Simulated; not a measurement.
Species: Rf. Configuration: [Rn] 5f14 6d2 7s2.

Calculated with a radial shooting solver on a logarithmic mesh with Libxc functionals: scalar-relativistic Kohn-Sham, exchange-only B88, spin-unpolarised, spherical densities, point nucleus.

Energy parts (hartree):
part                    energy
total              -38520.5240
kinetic             48614.2385
electron-nucleus  -100577.5839
Hartree             14031.8862
exchange             -589.0648

Orbitals (lengths in bohr, moments of r in powers of bohr; <r^-3> diverges for s and p1/2; r(90%) holds 90 % of the orbital's charge):
orbital,occ.,eigenvalue (hartree),r(90%),<r^-3>,<r^4>
1s,2,-5818.456,0.0211,-,9.730e-08
2s,2,-1143.346,0.0739,-,0.00001247
2p,6,-897.0593,0.0752,81850,0.00001338
3s,2,-299.4880,0.180,-,0.0004404
3p,6,-233.0579,0.194,20870,0.0005949
3d,10,-186.9803,0.183,2028,0.0004698
4s,2,-81.58661,0.373,-,0.008410
4p,6,-60.05756,0.414,5846,0.01275
4d,10,-42.49692,0.437,529.7,0.01557
4f,14,-25.20255,0.436,123.3,0.01513
5s,2,-19.30427,0.738,-,0.1312
5p,6,-12.32339,0.851,1563,0.2309
5d,10,-6.18704,0.997,120.5,0.4316
5f,14,-0.60397,1.48,16.32,2.377
6s,2,-2.81924,1.62,-,3.019
6p,6,-1.19433,2.12,239.3,8.894
6d,2,-0.05347,4.94,5.388,315.1
7s,2,-0.19236,4.92,-,254.3

The highest occupied level is 6d at -1.455 eV. The density falls to 0.001 e/bohr^3 at r = 5.03 bohr. For comparison, the ionisation energy in NIST's Atomic Spectra Database is 6.02 eV (theoretical). In exact Kohn-Sham theory the highest level is minus the ionisation energy, but local and semilocal functionals leave it too shallow, through self-interaction and a potential that decays too fast; potentials with the right tail come closer.

Beside tabulated values, note that spin-unpolarised runs miss the spin-polarisation part of the exchange energy of open shells, and scalar-relativistic runs lack spin-orbit coupling.

Time and hardware: the calculation behind this took 0.25 s on one thread (processor not recorded).
